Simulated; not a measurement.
Reaction (formal exchange of groups at a C–O bond): `CBOC=O` + `[CH3][GeH3]` → `[CH3][GeH2][CH]=O` + `CBO`

Gas-phase electronic energies from the program, PBE0-D4/def2-TZVP geometries. CCSD(T)/CBS is the MP2 limit (def2-TZVPP, def2-QZVPP) plus CCSD(T) − MP2 in def2-TZVPP, frozen cores. Functionals use def2-TZVPP. B3LYP here is the variant with VWN-RPA as its local correlation; programs differ in this. For Ge outer-core shells are correlated without core-valence functions, which leaves a few kJ/mol of doubt a bond. Scalar relativity is left out up to krypton. One conformer a species, not always the lowest.

Is it downhill or uphill in electronic energy at CCSD(T)/CBS, and by how much? (An estimate is asked.)

The calculation gave: Uphill: ΔE = +0.22 eV.

What do these levels give: PBE-D4, PBE0-D4, ωB97X-V, PBE, r2SCAN, B3LYP, SCS-MP2/def2-TZVPP, CCSD/def2-TZVPP, CCSD(T)/def2-TZVPP, SCS-MP2/def2-QZVPP, MP2/CBS(def2), CCSD/CBS(def2)? (Best estimate.)

The calculation gave: PBE-D4 0.24, PBE0-D4 0.28, ωB97X-V 0.31, PBE 0.24, r2SCAN 0.31, B3LYP 0.27, SCS-MP2/def2-TZVPP 0.24, CCSD/def2-TZVPP 0.24, CCSD(T)/def2-TZVPP 0.23, SCS-MP2/def2-QZVPP 0.23, MP2/CBS(def2) 0.22, CCSD/CBS(def2) 0.22 eV.

Largest T1 diagnostic among the species: 0.015.

In def2-TZVPP, CCSD(T) changes the Hartree–Fock value by −0.20 eV (the triples alone add −0.01 eV) and MP2 changes it by −0.20 eV. From PBE to PBE0 (25 % exact exchange), in def2-TZVPP and without D4, ΔE moves by +0.05 eV.

Wall-clock times of runs on species here (8 to 10 atoms): PBE-D4/def2-TZVPP single point (4 runs), 1.3 to 2.6 s each on 2 to 4 threads; PBE0-D4/def2-TZVP vibrational analysis (3 runs), 39 s to 1.9 min each on 2 threads. They ran on Arm Neoverse V1 or Intel Xeon Platinum 8488C (where recorded). Some hosts were shared, so the times are rough. The program was a development build.
